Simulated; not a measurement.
Consider the substitution at a C–C bond: `CNCC(F)(F)F` + `O=CO` → `O=COC(F)(F)F` + dimethylamine.

Calculated with an electronic-structure code (gas phase, PBE0-D4/def2-TZVP geometries, no zero-point term in ΔE). CCSD(T)/CBS is the MP2 limit (def2-TZVPP, def2-QZVPP) plus CCSD(T) − MP2 in def2-TZVPP, frozen cores. This one scheme is used for every species. Functionals use def2-TZVPP. Each species was taken in one conformer, which may not be the lowest.

```json
{"level": "PBE-D4", "ΔE (kJ/mol)": "51.3", "difference from CCSD(T)/CBS": "-2.4"}
{"level": "PBE0-D4", "ΔE (kJ/mol)": "50.7", "difference from CCSD(T)/CBS": "-3.0"}
{"level": "ωB97M-V", "ΔE (kJ/mol)": "50.3", "difference from CCSD(T)/CBS": "-3.4"}
{"level": "PBE", "ΔE (kJ/mol)": "51.0", "difference from CCSD(T)/CBS": "-2.7"}
{"level": "revPBE", "ΔE (kJ/mol)": "50.1", "difference from CCSD(T)/CBS": "-3.6"}
{"level": "BLYP", "ΔE (kJ/mol)": "49.8", "difference from CCSD(T)/CBS": "-3.9"}
{"level": "MP2/def2-SVP", "ΔE (kJ/mol)": "41.5", "difference from CCSD(T)/CBS": "-12.2"}
{"level": "HF/def2-TZVPP", "ΔE (kJ/mol)": "42.0", "difference from CCSD(T)/CBS": "-11.7"}
{"level": "MP2/def2-QZVPP", "ΔE (kJ/mol)": "54.3", "difference from CCSD(T)/CBS": "0.6"}
{"level": "HF/CBS(def2)", "ΔE (kJ/mol)": "41.6", "difference from CCSD(T)/CBS": "-12.1"}
{"level": "CCSD(T)/CBS", "ΔE (kJ/mol)": "53.7", "difference from CCSD(T)/CBS": "0"}
```

Largest T1 diagnostic among the species: 0.016.

In def2-TZVPP, CCSD(T) changes the Hartree–Fock value by +7.2 kJ/mol (the triples alone add −0.1 kJ/mol) and MP2 changes it by +9.9 kJ/mol. At CCSD(T), def2-SVP lies −13.9 kJ/mol from the extrapolated value and def2-TZVPP −4.5 kJ/mol.

CCSD(T)/CBS has its own doubt, a few kJ/mol and more with outer-core shells, so smaller differences from it don't rank the levels.

Wall times of runs on species here (5 to 13 atoms): PBE-D4/def2-TZVPP single point (4 runs), 0.9 to 2.9 s each on 2 to 4 threads, plus one NVIDIA H100 GPU for one of the runs; CCSD(T)/def2-QZVPP single point, 8 min on 2 threads. They ran on various AMD EPYC processors (where recorded). Some hosts and some GPUs were shared, and the program was a development build.
